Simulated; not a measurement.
A set of 12 reactions (group exchange), with CCSD(T)/CBS values in kJ/mol:

| reaction | ΔE |
| --- | --- |
| `CB1O[SiH2]1` + `OC(F)[O][GeH3]` → `CB1O[SiH]1[GeH3]` + `OC(O)F` | 11.2 |
| `[OH][GeH]([SiH3])[SiH3]` + `F/C=C\S` → `[OH][GeH]([SiH3])[SH]` + `F/C=C/[SiH3]` | -96.8 |
| `CO[SiH2]N[SiH2]Cl` + `COC(=O)O` → `O[SiH2]N[SiH2]Cl` + `COC(=O)OC` | -11.2 |
| `CNC[SiH2]Cl` + `[CH3][GeH3]` → `[CH3][GeH2][SiH2]Cl` + `CNC` | -25.6 |
| `CC(C)=O` + `BC` → `CBC(C)=O` + CH₄ | -22.8 |
| `BB(C)I` + `C[SiH3]` → `BB(C)C[SiH3]` + HI | 80.7 |
| `CBC(F)S` + `[SiH3]S` → `CB[SiH3]` + `FC(S)S` | 148.1 |
| `CC1(F)C=C1[SiH3]` + `[CH2]1[GeH2][Se]1` → `[SiH3][GeH]1[CH2][Se]1` + `CC1(F)C=C1` | -7.8 |
| `BC#N` + `B[SiH2]CF` → `B[SiH2]C(B)F` + `C#N` | 25.9 |
| `C[CH2][AlH][OH]` + `FC#C[SiH3]` → `[OH][AlH][SiH3]` + `CCC#CF` | 47.5 |
| `OC[SiH](O)F` + `[OH][GeH3]` → `[OH][GeH2][CH2][SiH](O)F` + H₂O | -145.8 |
| `[SiH3][GeH2][SiH2][GeH2][GeH3]` + `BN[SiH3]` → `[SiH3]BN[SiH3]` + `[GeH3][SiH2][GeH2][GeH3]` | 47.8 |

Isolated molecules relaxed with PBE0-D4/def2-TZVP; ΔE leaves out vibrations. CBS: MP2 limit from def2 TZ/QZ plus the TZ coupled-cluster correction, frozen cores. This one scheme is used for every species. Double bonds are as drawn, so ΔE can hold a change between cis and trans. Functionals use def2-TZVPP. B3LYP here is the variant with VWN-RPA as its local correlation; programs differ in this. Elements past krypton have def2 core potentials. For Ge, I, Se outer-core shells are correlated without core-valence functions, which leaves a few kJ/mol of doubt a bond. Scalar relativity is left out up to krypton. Each species was taken in one conformer, which may not be the lowest. Close contacts that the SMILES don't draw, and that count in the energies: I···B 2.66 Å in `BB(C)I`; S···B 2.17 Å in `CBC(F)S`; F···B 1.87 Å in `B[SiH2]C(B)F`.

Question: Give the mean, mean absolute and largest difference (level minus CCSD(T)/CBS, kJ/mol) for: PBE-D4, PBE0-D4, ωB97X-V, ωB97M-V, PBE, PBE0, B3LYP, HF/def2-TZVPP, SCS-MP2/def2-TZVPP, CCSD(T)/def2-TZVPP, MP2/def2-QZVPP, SCS-MP2/def2-QZVPP, HF/CBS(def2), MP2/CBS(def2). (An estimate is asked.)

Answer: Computed: 
| level | mean | mean absolute | largest |
| --- | --- | --- | --- |
| PBE-D4 | -2.8 | 10.2 | -18.2 |
| PBE0-D4 | -1.6 | 6.3 | -14.1 |
| ωB97X-V | 0.8 | 5.3 | 17.0 |
| ωB97M-V | 1.3 | 4.7 | 11.3 |
| PBE | -2.3 | 10.5 | 22.9 |
| PBE0 | -1.1 | 6.6 | 16.9 |
| B3LYP | 1.9 | 6.3 | 27.7 |
| HF/def2-TZVPP | 7.1 | 17.0 | 60.8 |
| SCS-MP2/def2-TZVPP | 3.6 | 5.2 | 12.9 |
| CCSD(T)/def2-TZVPP | 0.3 | 2.0 | 4.8 |
| MP2/def2-QZVPP | 2.3 | 5.3 | 12.0 |
| SCS-MP2/def2-QZVPP | 3.5 | 4.8 | 11.6 |
| HF/CBS(def2) | 7.6 | 17.6 | 61.7 |
| MP2/CBS(def2) | 2.0 | 5.4 | 11.6 |

The largest T1 diagnostic in the set is 0.017, for `CBC(C)=O` (customary mark 0.02).

CCSD(T)/CBS is a level of theory with its own doubt, and the functionals carry their triple-zeta basis error, so these figures describe this set and don't rank the functionals.

Wall times of runs on species here (2 to 17 atoms): PBE-D4/def2-TZVPP single point (48 runs), 0.25 to 3.8 s each on 2 to 4 threads, plus one NVIDIA H100 GPU for 4 of the runs; CCSD(T)/def2-QZVPP single point (7 runs), 1.4 to 29 s each on 2 to 4 threads, plus one NVIDIA H100 GPU for one of the runs; wB97X-V/def2-TZVPP single point (48 runs), 0.5 to 11 s each on 2 to 4 threads, plus one NVIDIA H100 GPU for 4 of the runs; wB97M-V/def2-TZVPP single point (48 runs), 0.55 to 17 s each on 2 to 4 threads, plus one NVIDIA H100 GPU for 4 of the runs; PBE0-D4/def2-TZVP relaxation (48 runs), 0.8 s to 2.2 min each on 2 to 4 threads, plus one NVIDIA H100 GPU for 4 of the runs; PBE0-D4/def2-TZVP vibrational analysis (32 runs), 0.8 s to 5.2 min each on 2 to 4 threads, plus one NVIDIA H100 GPU for one of the runs. They ran on various AMD EPYC, Arm Neoverse and Intel Xeon processors (where recorded). Some hosts and some GPUs were shared with other jobs. The program was a development build.
